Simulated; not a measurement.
Kinetic energies: the exact non-interacting value of the Kohn-Sham orbitals and orbital-free approximations, as 100 (|E| - |E exact|)/|E exact|, negative where the magnitude is too small. Species: Rg [Rn] 5f14 6d10 7s1; Rb7+ [Ar] 3d10 4s2; Hf4+ [Xe] 4f14; Li [He] 2s1. Method: non-relativistic Kohn-Sham, PBE, spin-polarised, spherical densities, point nucleus; computed with a radial shooting solver on a logarithmic mesh with Libxc functionals. Every spin shell is full or empty, so the densities are truly spherical. Functionals are evaluated on that one density, not self-consistently.

functional            Rg     Rb7+     Hf4+       Li
exact (hartree)  40074.9  2924.64  14318.4  7.41580
Thomas-Fermi       -4.14    -5.85    -4.83   -10.26
von Weizsacker    -68.31   -53.74   -63.26    -2.71
TF + vW           +27.55   +40.41   +31.90   +87.03
TF + vW/9          -0.62    -0.71    -0.75    +0.55
TF + vW/5          +2.20    +3.40    +2.51    +9.20
LC94               +0.04    +0.05    -0.04    +0.33
APBEK              +0.05    +0.12    0.00    +0.28
revAPBEK           +0.17    +0.34    +0.14    +1.14
Perdew 92          -0.61    -0.70    -0.74    +0.57
Thakkar            -0.86    -0.48    -0.80    +0.59
Pearson            -0.74    -1.07    -0.92    -4.09
LKT               +14.08   +21.78   +16.54   +57.62
Ernzerhof          -0.45    -0.36    -0.53    +3.36

Timing: 4 timed runs behind this took 0.08 to 0.35 s of wall time each, on one thread (processor not recorded).
